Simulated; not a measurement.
`[NH2][Ga][O][SiH3]` radical. Total charge 0; spin multiplicity 2.

```xyz
9

N    -2.2943   -0.3400    1.3134
Ga   -1.3272   -0.4047   -0.2490
O     0.3784    0.1258   -0.0503
Si    1.7208    0.4050   -0.9310
H    -3.1726   -0.8322    1.3676
H    -1.7733   -0.4396    2.1745
H     2.8617   -0.3687   -0.3706
H     1.5387    0.0026   -2.3557
H     2.0679    1.8519   -0.8991
```

(1) What are the harmonic wavenumbers in cm⁻¹ at PBE0-D4/def2-TZVP (finite differences of forces, unscaled)? (Estimate.)

(2) Is this a minimum?

(3) Give the ideal-gas thermochemistry at 298.15 K and 1 bar (rigid rotor, harmonic oscillator; point group C1, symmetry number 1).

(4) And at 400, 500, 600, 800 and 1000 K?

## Answers

(1) Computed: 21, 56, 81, 171, 284, 363, 476, 665, 724, 732, 762, 954, 958, 986, 1023, 1537, 2192, 2210, 2214, 3561, 3679.

(2) Yes, all 21 modes are real.

(3) Zero-point energy 141.5 kJ/mol; H(298) − E = 163.7 kJ/mol; entropy 380.3 J/(mol·K), of which translation 169.8, rotation 111.3, vibration 93.4, electronic 5.8; G(298) − E = 50.4 kJ/mol. Modes under 100 cm⁻¹ are hindered rotations or soft bends, so the harmonic entropy is rough.

(4) 
```csv
T (K),H − E (kJ/mol),S (J/mol/K),G − E (kJ/mol)
400,175.3,413.6,9.9
500,188.1,442.2,-32.9
600,202.1,467.5,-78.4
800,232.4,511.0,-176.4
1000,265.2,547.6,-282.4
```

Wall-clock times of runs on this molecule (9 atoms): PBE0-D4/def2-TZVP vibrational analysis, 2 min; PBE0-D4/def2-TZVP relaxation, 2.8 min. They ran on 4 threads of Arm Neoverse V2. The hosts were shared with other jobs. The program was a development build.
